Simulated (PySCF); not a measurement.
From one molecule to another.

First species: C3H7B2F3.
Z-matrix (Å and degrees, PBE0-D3(BJ)/def2-SVP geometry), rows numbered from 1:
```
B 
C   1  1.5554
B   2  1.5598  1  107.02
C   3  1.5737  2  120.86  1  -116.48
C   4  1.5001  3  115.59  2   166.67
F   5  1.3408  4  111.22  3   -59.54
F   5  1.3395  4  112.23  3  -179.39
F   5  1.3375  4  111.64  3    60.34
H   1  1.2099  2  121.25  3   111.28
H   1  1.2093  2  120.05  3   -66.99
H   2  1.0984  1  114.59  3  -127.63
H   2  1.1095  1  104.69  3   108.90
H   3  1.2090  2  119.33  1    64.08
H   4  1.1021  3  111.10  2    41.77
H   4  1.1054  3  107.04  2   -72.89
```

Second species: Cu(THT)F, C4H8CuFS (singlet state).
Z-matrix (Å and degrees, PBE0-D3(BJ)/def2-SVP geometry), rows numbered from 1:
```
Cu
S   1  2.1739
C   2  1.8527  1  101.17
C   3  1.5269  2  106.54  1  -104.78
C   4  1.5242  3  107.90  2    29.53
C   5  1.5177  4  105.89  3   -48.22
H   3  1.0984  2  108.24  1   133.27
H   3  1.0975  2  107.54  1    16.08
H   4  1.1003  3  110.46  2   152.59
H   4  1.1022  3  109.64  2   -89.48
H   5  1.1028  4  110.47  3    70.15
H   5  1.1011  4  112.07  3  -169.58
H   6  1.0978  2  108.16  1   -43.70
H   6  1.1008  2  107.92  1  -161.44
F   1  1.7530  2  176.37  3    53.82
```

Levels: CAM-B3LYP/def2-SVPD for HOMO energy, LUMO energy, HOMO–LUMO gap and static isotropic polarisability; TDDFT CAM-B3LYP/def2-SVPD for lowest singlet excitation; TDA CAM-B3LYP/def2-SVPD for lowest triplet excitation (Tamm–Dancoff). Geometries: PBE0-D3(BJ)/def2-SVP. Each structure is a single optimised conformer of the isolated species, non-relativistic unless stated; the electronic structure was computed with PySCF and density fitting.

Dipoles, sizes and rotational constants follow the conformer. The torsions of the flexible species, by atom-mapped SMILES:
- `[BH2:1][CH2:2][BH:3][CH2:4][C:5]([F:6])([F:7])[F:8]`: B1–C2–B3–C4 -116°, C2–B3–C4–C5 167°, B3–C4–C5–F6 -60°

```json
{"property": "HOMO energy", "column X": "-10.70 eV", "column Y": "-8.11 eV"}
{"property": "LUMO energy", "column X": "-1.00 eV", "column Y": "0.23 eV"}
{"property": "HOMO–LUMO gap", "column X": "9.70 eV", "column Y": "8.34 eV"}
{"property": "lowest singlet excitation", "column X": "5.62 eV", "column Y": "4.93 eV"}
{"property": "lowest triplet excitation (Tamm–Dancoff)", "column X": "5.00 eV", "column Y": "4.37 eV"}
{"property": "static isotropic polarisability", "column X": "67.0 au", "column Y": "83.9 au"}
```

(1) Which column belongs to which species?

(2) How does each property change from the first species to the second?

Answers

(1) Column X is the first species and column Y the second. The first has 15 atoms and 62 electrons, the second 15 and 86.

(2) HOMO energy +2.59 eV; LUMO energy +1.23 eV; HOMO–LUMO gap -1.36 eV; lowest singlet excitation -0.69 eV; lowest triplet excitation (Tamm–Dancoff) -0.63 eV; static isotropic polarisability +16.9 au.

On the first: The polarisability is 9.93 Å³ as a volume (1 au = 0.148185 Å³), or 1.08 au for each of the 62 electrons. The vertical singlet–triplet gap S1 − T1 is 0.62 eV (TDDFT singlet less Tamm–Dancoff triplet; S1: HOMO→LUMO, weight 0.87; T1: HOMO→LUMO, weight 0.79).

On the second: No computed singlet falls in the visible range (750 to 380 nm, 1.65 to 3.26 eV); S1 lies 1.67 eV above its blue end. The vertical singlet–triplet gap S1 − T1 is 0.56 eV (TDDFT singlet less Tamm–Dancoff triplet; S1: HOMO→LUMO, weight 0.62; T1: HOMO→LUMO, weight 0.24, beside HOMO→LUMO+1, weight 0.22).

Of two timed runs behind this (TDDFT CAM-B3LYP/def2-SVPD; inputs of 15 atoms), the shorter took 95 s of wall time and the longer 12 min, on one thread of Arm Neoverse N1 or Arm Neoverse V1. The hosts were shared with other jobs.
